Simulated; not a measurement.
All-electron atom: the scandium ion Sc15+ in [He] 2s2 2p2 (the NIST ground configuration). Calculated with a radial shooting solver on a logarithmic mesh with Libxc functionals: scalar-relativistic Kohn-Sham, exchange-only r2SCAN, spin-polarised, spherical densities, finite nucleus; open shells are filled with parallel spins first; meta-GGA in the generalised Kohn-Sham scheme; Fermi nuclear charge, rms radius 3.5459 fm.

Local quantities along the radius. ELF = 1/(1 + alpha^2) is the electron localisation function; alpha = (tau - tau_W)/tau_unif compares the Pauli kinetic energy density with that of the uniform gas (summed over spins). tau is taken from the large components.

```
   r/bohr * ELF (the largest magnitude, 1, reaches the edge; | marks zero)
  0.00463 |                                                      *
 0.005138 |                                                      *
 0.005747 |                                                      *
 0.006428 |                                                      *
  0.00719 |                                                      *
 0.007978 |                                                      *
 0.008923 |                                                      *
 0.009981 |                                                      *
  0.01116 |                                                      *
  0.01239 |                                                      *
  0.01385 |                                                      *
   0.0155 |                                                      *
  0.01733 |                                                      *
  0.01923 |                                                      *
  0.02151 |                                                      *
  0.02406 |                                                      *
  0.02691 |                                                      *
   0.0301 |                                                      *
   0.0334 |                                                      *
  0.03736 |                                                      *
  0.04179 |                                                      *
  0.04674 |                                                      *
  0.05186 |                                                     *
  0.05801 |                                                     *
  0.06489 |                                                    *
  0.07258 |                                                *
  0.08053 |                                           *
  0.09007 |                                *
   0.1007 |                    *
   0.1127 |            *
    0.125 |         *
   0.1399 |        *
   0.1564 |            *
    0.175 |                   *
   0.1942 |                             *
   0.2172 |                                       *
   0.2429 |                                            *
   0.2717 |                                               *
   0.3039 |                                                *
   0.3372 |                                                 *
   0.3771 |                                                *
   0.4218 |                                               *
   0.4718 |                                            *
   0.5236 |                                        *
   0.5856 |                               *
    0.655 |                   *
   0.7326 |        *
   0.8129 |  *
   0.9093 |*
    1.017 *
    1.138 *
    1.262 *
```

On this mesh the ELF has minima near r = 0.14 bohr, which separate the shells, and maxima near 0.34 (0.90).

Self-consistent cycle (total energy in hartree, residual of the potential): 1: -598.008686, 1e+01; 2: -598.677760, 9e+00; 3: -599.275848, 2e-01; 4: -599.276300, 9e-02; 5: -599.276610, 1e-03; 6: -599.276608, 2e-04; 7: -599.276608, 2e-05; 8: -599.276608, 2e-05; 9: -599.276608, 9e-06; 10: -599.276608, 1e-06.

The run behind this took 0.1 s of wall time on one thread of Arm Neoverse N1. The host was shared, so the time is rough.
